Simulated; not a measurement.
Stepwise reaction of `O[SiH2]C[SiH2]Cl` with water, as a gas-phase model of exchange steps in deposition or etching. ΔE in kJ/mol.

Gas-phase electronic energies from the program, PBE0-D4/def2-TZVP geometries. CCSD(T)/CBS adds triple-zeta CCSD(T) − MP2 to the extrapolated MP2 energy (def2 sets, frozen cores). This one scheme is used for every species. DFT in def2-TZVPP. B3LYP here is the variant with VWN-RPA as its local correlation; programs differ in this. Each species was taken in one conformer, which may not be the lowest.

| step | reaction | PBE-D4 | B3LYP-D4 | ωB97M-V | CCSD(T)/CBS |
| --- | --- | --- | --- | --- | --- |
| 1 | `O[SiH2]C[SiH2]Cl` + H₂O → `O[SiH](O)C[SiH2]Cl` + H₂ | -103.0 | -109.5 | -109.9 | -105.3 |
| 2 | `O[SiH](O)C[SiH2]Cl` + H₂O → `O[SiH](O)C[SiH](O)Cl` + H₂ | -99.5 | -104.0 | -105.1 | -100.1 |

(1) By hand: ΔE of the 2 steps together at CCSD(T)/CBS.

Results:

(1) (-105.3) + (-100.1) = -205.4 kJ/mol, or -102.7 kJ/mol a step.

In ΔE each step is higher than the one before. All are downhill at CCSD(T)/CBS. PBE-D4 differs from CCSD(T)/CBS by 0.6 to 2.3 kJ/mol a step. Only this route is followed, and other bonds may react first. Isolated molecules leave out the surface, adducts and barriers. Largest T1 diagnostic: 0.011.

Wall-clock times of runs on species here (2 to 14 atoms): B97M-V/def2-TZVPP single point (2 runs), 0.15 to 0.55 s each on 2 threads; PBE0-D4/def2-TZVP relaxation (5 runs), 0.15 to 84 s each on 2 to 4 threads, plus one NVIDIA H100 GPU for 2 of the runs. They ran on AMD EPYC 7R13 or Arm Neoverse V2 (where recorded). Some hosts and some GPUs were shared, so the times are rough. The program was a development build.
